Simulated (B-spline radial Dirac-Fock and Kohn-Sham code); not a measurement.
Z = 90 (thorium), transition energy 425 keV. Method: a Dirac-Hartree-Slater potential of the neutral atom with a Latter tail (no hole, which puts coefficients of high multipoles low close above an edge), finite nucleus with surface currents. Computed with a radial B-spline solver. Subshells that would emit electrons below 1 keV are left out.

Q: A pure transition shows α(K) = 0.262, L1/L2 = 8.17 and L1/L3 = 187. What is its multipolarity?
A. E2
B. M4
C. M2
D. E1
E. M1
F. M3
G. E4
H. E3

A: E. For comparison, α(K), L1/L2, L1/L3 are E1 0.0143, 4.93, 8.17; E2 0.0368, 0.625, 1.92; E3 0.0938, 0.302, 1.32; E4 0.231, 0.221, 1.12; M2 0.704, 6.16, 20.2; M3 1.54, 4.46, 4.54; M4 3.32, 3.46, 1.92.
